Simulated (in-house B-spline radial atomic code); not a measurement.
Radial electron density of Pa8+, [Kr] 4d9 4f14 5s2 5p6 5d10 6s2 6p3 8s1. Level of theory: Dirac-Hartree-Fock, average of configuration, Fermi nucleus of rms radius 5.69952 fm; calculated with a radial B-spline atomic code at the basis-set limit.

Columns: r (bohr), 4πr²n(r) (electrons per bohr), bar.

```
0.000352     4.93 #
0.000446     6.99 ##
0.000564    9.803 ##
0.000714    13.66 ###
0.000904    18.86 #####
 0.00114    25.64 ######
 0.00145     34.8 #########
 0.00183    46.07 ############
 0.00232    60.14 ###############
 0.00293    76.35 ###################
 0.00371    94.35 ########################
  0.0047    112.4 ############################
 0.00595    127.9 ################################
 0.00753    137.9 ###################################
 0.00953    140.1 ###################################
  0.0121    134.6 ##################################
  0.0153    126.1 ################################
  0.0193    123.3 ###############################
  0.0245    133.8 ##################################
   0.031    155.8 #######################################
  0.0392    173.9 ############################################
  0.0496    170.5 ###########################################
  0.0628    149.6 ######################################
  0.0795    141.3 ####################################
   0.101    160.3 #########################################
   0.127    168.3 ###########################################
   0.161    135.3 ##################################
   0.204    104.3 ##########################
   0.258    114.3 #############################
   0.327    115.4 #############################
   0.413    77.24 ####################
   0.523    45.44 ###########
   0.662    37.93 ##########
   0.838    29.22 #######
    1.06    16.66 ####
    1.34    8.961 ##
     1.7    4.501 #
    2.15    1.601 
    2.72   0.2287 
    3.45   0.2078 
    4.36   0.4238 
    5.52   0.1571 
    6.99  0.01318 
    8.85 0.0002179 
    11.2 4.745e-07 
    14.2 1.935e-11
```

On this grid the curve has 5 maxima, near 0.00953, 0.0392, 0.127, 0.327, 4.36 bohr.

The 4d5/2 radial function P(r) = rR(r), positive near the nucleus, with its small component Q(r) (sign convention: Q ≈ (P' + κP/r)/2c):

```json
{"r (bohr)": "0.0047", "P": "0.002526", "Q": "-0.00028"}
{"r (bohr)": "0.00753", "P": "0.009225", "Q": "-0.001017"}
{"r (bohr)": "0.0121", "P": "0.0323", "Q": "-0.003535"}
{"r (bohr)": "0.0193", "P": "0.1025", "Q": "-0.01114"}
{"r (bohr)": "0.031", "P": "0.2917", "Q": "-0.03152"}
{"r (bohr)": "0.0496", "P": "0.6706", "Q": "-0.07279"}
{"r (bohr)": "0.0795", "P": "1.089", "Q": "-0.1241"}
{"r (bohr)": "0.127", "P": "0.8193", "Q": "-0.1258"}
{"r (bohr)": "0.204", "P": "-0.7005", "Q": "-0.03034"}
{"r (bohr)": "0.327", "P": "-1.856", "Q": "0.05842"}
{"r (bohr)": "0.523", "P": "-1.118", "Q": "0.04143"}
{"r (bohr)": "0.838", "P": "-0.2049", "Q": "0.007035"}
{"r (bohr)": "1.34", "P": "-0.01401", "Q": "0.0003428"}
```

Cost: the run behind this took 1.6 s of wall time on one thread (processor not recorded).
